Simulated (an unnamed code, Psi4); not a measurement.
Species: PH, net charge 0, triplet state. SMILES: [PH]
Geometry from a B3LYP-D3(BJ)/def2-TZVP (unnamed code) optimisation:
```xyz
2

P      0.0000     0.0000    -0.0893
H      0.0000     0.0000     1.3392
```
Charge 0, spin multiplicity 3.

B3LYP/STO-3G beside other levels, property by property. Set-up: non-relativistic; UHF or UKS for open shells; frozen cores in correlated levels; spin-orbit terms left out; each state is the SCF solution reached for its charge and spin; atomisation electronic, to ground-state atoms; 6-311+G** with 5d, 6d on Na to Ar in the unnamed code; six Cartesian d functions in 6-31G* and its kin unless marked 5d. CBS marks a two-point X^-3 extrapolation of the correlation energy; Hartree-Fock from the larger set (for Q and 5 zeta extrapolated as (X+1)exp(-9√X)). First-principles rows: single points at B3LYP-D3(BJ) geometries (unnamed code), with unscaled harmonic terms from B3LYP/6-31G* at its own minima, enthalpies of formation by atomisation with measured atoms. Sets without +, aug- or the D of def2-TZVPD hold no diffuse functions, which anions need.

Coupled cluster (unnamed code) is a level with limits of its own, used here on species with T1 under 0.025 (0.045 for open shells) and stable references: (a) CCSD(T)/CBS(aug-cc-pV(T+d)Z,aug-cc-pV(Q+d)Z); (b) CCSD(T)/CBS(cc-pV(Q+d)Z,cc-pV(5+d)Z).

```tsv
property	B3LYP/STO-3G (unnamed code)	B3LYP/6-311+G** (unnamed code)	wB97X-D/6-31G* (Psi4)	B3LYP/def2-TZVPD (unnamed code)	to compare with
atomisation energy (kcal/mol)	100.4	75.6	73.4	77.1	73.3 coupled cluster (b)
enthalpy of formation at 298 K (kcal/mol)	29.8	54.6	56.7	53.1	56.9 coupled cluster (b)
vertical electron affinity to the doublet (eV)	-6.25	1.06	0.53	0.80	1.02 coupled cluster (a)
```

As the rows show:
- atomisation energy: B3LYP/STO-3G lies 27.1 kcal/mol above coupled cluster.
- enthalpy of formation at 298 K: B3LYP/STO-3G lies 27.1 kcal/mol below coupled cluster.
- vertical electron affinity to the doublet: B3LYP/STO-3G lies 7.27 eV below coupled cluster.

The properties are those with a value to compare with, at most eight drawn at random. No case is left out for the size of its miss. Left out are saddle points of the reference geometry, anions that the best level run finds unbound, excited spin states, species near biochemistry, cases with under five habitual levels, runs that failed or whose electronic state is in doubt, and table entries that another table contradicts.
